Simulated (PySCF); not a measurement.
The same groups moved round the core (thiophene fluoro+boryl). All species are isolated molecules in the gas phase. One relaxed conformer stands for each flexible species; it need not be the lowest. Strings in code marks are SMILES.

The four lowest singlet excitations (Tamm–Dancoff). Computed with B3LYP-D3(BJ)/def2-TZVP // B3LYP-D3(BJ)/def2-SVP (PySCF 2.14.0). B3LYP has the VWN-RPA correlation part, as in Gaussian. Excitations are Tamm–Dancoff values on a coarser integration grid. The basis has no diffuse functions, so Rydberg states are missing or too high.

| state | energy (eV) | wavelength (nm) | oscillator strength |
|---|---|---|---|
| S1 | 4.57 | 271 | 0.060 |
| S2 | 5.04 | 246 | 0.360 |
| S3 | 5.41 | 229 | 0.000 |
| S4 | 5.92 | 209 | 0.001 |

**Question.** Name which member gives these states.
A) `Bc1ccc(F)s1`
B) `Bc1cscc1F`
C) `Bc1ccsc1F`
D) `Bc1sccc1F`

**Answer.** D, `Bc1sccc1F`
